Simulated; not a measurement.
Highest harmonic wavenumber: PBE against B3LYP (VWN5) for 6 species with C–H bonds (cm⁻¹; each level at its own relaxed geometries; where no basis is named, def2-TZVP; DFT functionals carry a dispersion term only where D3 is named).

```csv
species,quantity,PBE
"Ga(Me)2Cl (SMILES [CH3][Ga]([CH3])[Cl]), singlet",highest mode,3078
"Al(Me)3 (SMILES [CH3][Al]([CH3])[CH3]), singlet",highest mode,3044
"Al(Me)2F (SMILES [CH3][Al]([CH3])[F]), singlet",highest mode,3054
"Si(Me)4 (SMILES C[Si](C)(C)C), singlet",highest mode,3045
"Si(Me)3Cl (SMILES C[Si](C)(C)Cl), singlet",highest mode,3062
"Ga(Me)3 (SMILES [CH3][Ga]([CH3])[CH3]), singlet",highest mode,3064
```

Problem. Predict the sign and size of the difference between PBE and B3LYP (VWN5) for these rows.

Solution. Over these rows PBE lies above B3LYP (VWN5) in 0 and below it in 6. Mean signed difference -43.5 cm⁻¹ (median -44.0), mean absolute 43.5 cm⁻¹. Range: -45 (Ga(Me)2Cl (SMILES [CH3][Ga]([CH3])[Cl]), singlet) to -41 (Al(Me)3 (SMILES [CH3][Al]([CH3])[CH3]), singlet); nearest: Al(Me)3 (SMILES [CH3][Al]([CH3])[CH3]), singlet; Al(Me)2F (SMILES [CH3][Al]([CH3])[F]), singlet.

```csv
species,quantity,PBE,B3LYP (VWN5),PBE − B3LYP (VWN5)
"Ga(Me)2Cl (SMILES [CH3][Ga]([CH3])[Cl]), singlet",highest mode,3078,3124,-45
"Si(Me)3Cl (SMILES C[Si](C)(C)Cl), singlet",highest mode,3062,3106,-45
"Si(Me)4 (SMILES C[Si](C)(C)C), singlet",highest mode,3045,3088,-44
"Ga(Me)3 (SMILES [CH3][Ga]([CH3])[CH3]), singlet",highest mode,3064,3108,-44
"Al(Me)3 (SMILES [CH3][Al]([CH3])[CH3]), singlet",highest mode,3044,3086,-41
"Al(Me)2F (SMILES [CH3][Al]([CH3])[F]), singlet",highest mode,3054,3095,-41
```

Modes are matched by rank, not by symmetry. B3LYP (VWN5) is itself an approximate functional, so these are differences between two approximations. How the rows were picked: each rests on the lowest structure that B3LYP (VWN5) found for a species, here main-group singlets alone with hydrogen on one element at most, and only if it has the bonds drawn (isomer and cluster sets apart). 6 such values of this class stand on points that pass the checks (modes over 15 cm⁻¹, clear bonding, no singlet with degenerate open orbitals and, where defined, T1 under 0.022 for singlets or 0.03 for open shells and <S²> within 0.1 of the pure value); species with a large T1 in CCSD(T) are not taken. For 6 of them PBE reaches like points (same bonds, angles within 12°, torsions within 30°, angle sums at three-coordinate atoms within 8°) that pass too. All of them are shown. Differences are taken before rounding.
